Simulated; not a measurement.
The numbers below are computed, except where a source is named.
The carbon ion C3+, configuration 1s1 2s1 3s1 (not the ground configuration).

Code: a radial shooting solver on a logarithmic mesh with Libxc functionals. Model: Dirac Kohn-Sham, PBEsol, spin-unpolarised, spherical densities, finite nucleus; Fermi nuclear charge, rms radius 2.4702 fm.

Energy parts (hartree):
part                     energy
total                 -22.02083
kinetic                21.98712
electron-nucleus      -46.32343
Hartree                 4.38873
exchange-correlation   -2.07325

Orbitals (lengths in bohr, moments of r in powers of bohr):
orbital  occ.  eigenvalue (hartree)    <r^4>
1s1/2       1             -14.62714  0.01972
2s1/2       1              -2.64372    3.770
3s1/2       1              -0.94870    117.5

The highest occupied level is 3s1/2 at -25.815 eV. The density falls to 0.001 e/bohr^3 at r = 3.90 bohr. Summed over all electrons, <r^2> = 10.61 bohr^2, which gives a Langevin (diamagnetic) susceptibility term of -8.4 x 10^-6 cm^3/mol. The electron density at the nucleus is 75.9 e/bohr^3.

Timing: the calculation behind this needed 0.03 s of wall time on one thread (processor not recorded).
